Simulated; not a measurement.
Fractional charge and spin in the 6d shell of dubnium: the spin-up occupation runs from 1 to 2 and the spin-down occupation from 0 to 1; the fullest corner is Db, [Rn] 5f14 7s2 6d(up 2, down 1). Method: scalar-relativistic Kohn-Sham, BLYP, spin-polarised, spherical densities, point nucleus; computed with a radial shooting solver on a logarithmic mesh with Libxc functionals. Energy (eV) above the fullest corner. The planes named below are the two flat planes that join the four corners, with an edge along up + down = one added electron.

| down \ up | 1 | 1.25 | 1.5 | 1.75 | 2 |
|---|---|---|---|---|---|
| 0 | 21.456 | 16.759 | 12.647 | 9.101 | 6.104 |
| 0.25 | 16.898 | 12.813 | 9.293 | 6.319 | 3.871 |
| 0.5 | 12.914 | 9.422 | 6.473 | 4.049 | 2.127 |
| 0.75 | 9.486 | 6.566 | 4.168 | 2.269 | 0.846 |
| 1 | 6.598 | 4.228 | 2.355 | 0.955 | 0.000 |

Corners above the fullest one (they belong to Db+ and the next ion): (up 2, down 0) 6.104 eV, (up 1, down 1) 6.598 eV, (up 1, down 0) 21.456 eV. With half an added electron in each spin the energy lies 0.122 eV from the planes, and with half an added electron in spin up alone -1.133 eV. The planes are only a guide here: the flat-plane condition holds for ground states with one frontier orbital, while this shell is degenerate and averaged over m.

Time and hardware: 25 timed runs behind this took 0.39 to 0.42 s of wall time each (median 0.41 s), on one thread (processor not recorded).
